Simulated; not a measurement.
Consider the redistribution: `C[O][Zn][Cl]` + `C[S][Al]([CH3])[F]` → `C[O][Zn][F]` + `C[S][Al]([CH3])[Cl]`.

Calculated with an electronic-structure code (gas phase, PBE0-D4/def2-TZVP geometries, no zero-point term in ΔE). CCSD(T)/CBS is the MP2 limit (def2-TZVPP, def2-QZVPP) plus CCSD(T) − MP2 in def2-TZVPP, frozen cores. Functionals use def2-TZVPP. Scalar relativity is left out up to krypton. Each species was taken in one conformer, which may not be the lowest.

```csv
level,ΔE (kcal/mol)
revPBE-D4,16.6
PBE0,18.9
```

Q: What does CCSD(T)/CBS give? (An estimate is asked.)

A: Computed: +19.2 kcal/mol. The listed levels differ from it by -2.6, -0.3 kcal/mol.

Largest T1 diagnostic among the species: 0.017.

From r2SCAN to r2SCAN0 (25 % exact exchange), in def2-TZVPP and without D4, ΔE moves by +1.2 kcal/mol. Leaving LDA and LC-ωPBE aside and taking each functional with its dispersion term where it has one, the values, not all of them listed here, spread over 3.5 kcal/mol, from revPBE-D4 to BHLYP-D4. LDA lies +0.8 kcal/mol from PBE without D4. In def2-TZVPP, CCSD(T) changes the Hartree–Fock value by −2.6 kcal/mol (the triples alone add −0.5 kcal/mol) and MP2 by −3.0 kcal/mol.

Wall times of runs on species here (7 to 11 atoms): revPBE-D4/def2-TZVPP single point (4 runs), 0.9 to 23 s each on 2 to 4 threads; PBE0-D4/def2-TZVP vibrational analysis (3 runs), 68 s to 1.8 min each on 4 threads. They ran on AMD EPYC 7R43 or AMD EPYC 9R45 (where recorded). Some hosts were shared, and the program was a development build.
